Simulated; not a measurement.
Input (LC-wPBE/def2-TZVPD):

Input:
```yaml
crystal:
  periodic: [false, false, false]
  atoms:
    - {symbol: C, position_ang: [1.52204295, 0.76409418, 0.86245267]}
    - {symbol: C, position_ang: [0.51721036, 0.35322107, 0.22065803]}
    - {symbol: C, position_ang: [-0.50093923, -0.30584376, -0.24178175]}
    - {symbol: O, position_ang: [-1.42985533, -0.80778308, -0.74058882]}
    - {symbol: H, position_ang: [2.20895817, 1.59343571, 0.87673686]}
basis:
  gaussian:
    orbitals: def2-TZVPD
hamiltonian:
  xc: {name: LC-wPBE}
magnetization: {spin_polarized: true, initial_magnetization: 1}
output: {forces: true}
```

Output:

```
Functional definition: LC-wPBE
integrals: 0.06 GiB planned
757 factors; their error is unknown
integrals: 0.09 GiB planned
284 factors; integrals over basis functions are off by at most 6.8e-5 eV
mean field: 0.71 GiB planned
mean field evaluation 1: about -5165.4908 eV, gradient 2.7e1 eV
mean field evaluation 2: about -5165.6991 eV, gradient 2.9e1 eV
mean field evaluation 4: about -5168.2147 eV, gradient 1.9e0 eV
mean field evaluation 8: about -5168.2509 eV, gradient 2.9e-1 eV
mean field evaluation 16: about -5168.2416 eV, gradient 9.6e-3 eV
mean field evaluation 32: about -5168.2417 eV, gradient 2.8e-5 eV
mean field -5168.24165037 eV, -189.9293774912 hartree, gradient 2.8e-5 eV, S^2 0.791854; 3 other end points of the search recorded, 0 dependent functions left out
the calculation of the forces begins
reference -5168.24165038 eV, -189.9293774914 hartree; 14, 13 occupied and 146, 147 virtual orbitals, 757 factors
Total energy: -5168.24165038 eV, -189.9293774914 hartree
Atom 0 at     1.522043     0.764094     0.862453 Å, force    -0.619617    -0.129052    -0.491955 eV/Å
Atom 1 at     0.517210     0.353221     0.220658 Å, force     0.649235     0.173843     0.485581 eV/Å
Atom 2 at    -0.500939    -0.305844    -0.241782 Å, force    -0.689888    -0.328471    -0.404746 eV/Å
Atom 3 at    -1.429855    -0.807783    -0.740589 Å, force     0.585324     0.294378     0.331255 eV/Å
Atom 4 at     2.208958     1.593436     0.876737 Å, force     0.074947    -0.010698     0.079865 eV/Å
Dipole moment:     0.261076     0.242263     0.061881 e Å
```
